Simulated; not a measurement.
Task: All-electron atom: the actinium ion Ac+ in [Rn] 7s2. All-electron calculation, Dirac Kohn-Sham, LDA (Slater exchange, Perdew-Wang correlation), spin-unpolarised, spherical densities, finite nucleus; Fermi nuclear charge, rms radius 5.6697 fm. Program: a radial shooting solver on a logarithmic mesh with Libxc functionals. Some entries of the table are withheld. Estimate them.

orbital,occ.,eigenvalue (eV),<r^2> (bohr^2)
1s1/2,2,-106684.5,0.0002878
2s1/2,2,-19683.37,0.004262
2p1/2,2,-18980.95,0.002953
2p3/2,4,-15734.86,0.004122
3s1/2,2,-4912.519,0.02756
3p1/2,2,-4589.081,0.02481
3p3/2,4,-3848.043,0.03099
3d3/2,4,-3321.431,(1)
3d5/2,6,-3168.391,(2)
4s1/2,2,-1224.696,0.1290
4p1/2,2,-1079.855,0.1291
4p3/2,4,-889.7660,0.1578
4d3/2,4,(3),0.1589
4d5/2,6,(4),0.1682
4f5/2,6,-311.7934,0.1666
4f7/2,8,-302.9120,0.1714
5s1/2,2,-268.4949,0.5714
5p1/2,2,-213.7135,0.6277
5p3/2,4,-170.7742,0.7703
5d3/2,4,-90.6197,(5)
5d5/2,6,-84.4131,(6)
6s1/2,2,-47.6109,2.849
6p1/2,2,-32.2882,3.622
6p3/2,4,-25.3790,4.621
7s1/2,2,-9.4505,17.08

Result: 
(1) 3d3/2 <r^2> (bohr^2): 0.02336
(2) 3d5/2 <r^2> (bohr^2): 0.02501
(3) 4d3/2 eigenvalue (eV): -655.0149
(4) 4d5/2 eigenvalue (eV): -619.7575
(5) 5d3/2 <r^2> (bohr^2): 1.016
(6) 5d5/2 <r^2> (bohr^2): 1.081

The run behind this took 0.18 s (wall time) on one thread (processor not recorded).
